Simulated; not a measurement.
Task: Hs, configuration [Rn] 5f14 6d6 7s2. All-electron calculation, Dirac Kohn-Sham, HCTH/407, spin-unpolarised, spherical densities, point nucleus; open shells fill j = l - 1/2 first. Program: a radial shooting solver on a logarithmic mesh with Libxc functionals. Some entries of the table are withheld. Estimate them.

| orbital | occ. | eigenvalue (hartree) | r(max) (bohr) |
|---|---|---|---|
| 1s1/2 | 2 | -6410.973 | 0.005747 |
| 2s1/2 | 2 | -1280.415 | 0.03696 |
| 2p1/2 | 2 | -1239.188 | 0.02478 |
| 2p3/2 | 4 | -913.4462 | 0.03612 |
| 3s1/2 | 2 | -339.2546 | 0.1060 |
| 3p1/2 | 2 | -320.8999 | (1) |
| 3p3/2 | 4 | -242.7231 | (2) |
| 3d3/2 | 4 | -216.3430 | (3) |
| 3d5/2 | 6 | -202.4237 | (4) |
| 4s1/2 | 2 | -94.68436 | 0.2347 |
| 4p1/2 | 2 | -86.12421 | 0.2297 |
| 4p3/2 | 4 | -64.15594 | 0.2705 |
| 4d3/2 | 4 | -51.46739 | (5) |
| 4d5/2 | 6 | -47.79728 | (6) |
| 4f5/2 | 6 | -31.08241 | 0.2195 |
| 4f7/2 | 8 | -30.01819 | 0.2241 |
| 5s1/2 | 2 | -23.47958 | 0.4703 |
| 5p1/2 | 2 | -19.80160 | 0.4771 |
| 5p3/2 | 4 | -13.69839 | 0.5554 |
| 5d3/2 | 4 | -8.52210 | 0.5779 |
| 5d5/2 | 6 | -7.64440 | 0.6007 |
| 6s1/2 | 2 | (7) | (8) |
| 6p1/2 | 2 | -2.62733 | (9) |
| 5f5/2 | 6 | -1.66448 | 0.6629 |
| 5f7/2 | 8 | -1.49788 | 0.6765 |
| 6p3/2 | 4 | -1.49500 | (10) |
| 7s1/2 | 2 | -0.28140 | 2.345 |
| 6d3/2 | 4 | -0.22794 | 1.538 |
| 6d5/2 | 2 | -0.15739 | 1.645 |

Result: 
(1) 3p1/2 r(max) (bohr): 0.09700
(2) 3p3/2 r(max) (bohr): 0.1191
(3) 3d3/2 r(max) (bohr): 0.09026
(4) 3d5/2 r(max) (bohr): 0.09576
(5) 4d3/2 r(max) (bohr): 0.2565
(6) 4d5/2 r(max) (bohr): 0.2672
(7) 6s1/2 eigenvalue (hartree): -3.85314
(8) 6s1/2 r(max) (bohr): 0.9515
(9) 6p1/2 r(max) (bohr): 1.011
(10) 6p3/2 r(max) (bohr): 1.215

Timing: the run behind this took 0.22 s (wall time) on one thread (processor not recorded).
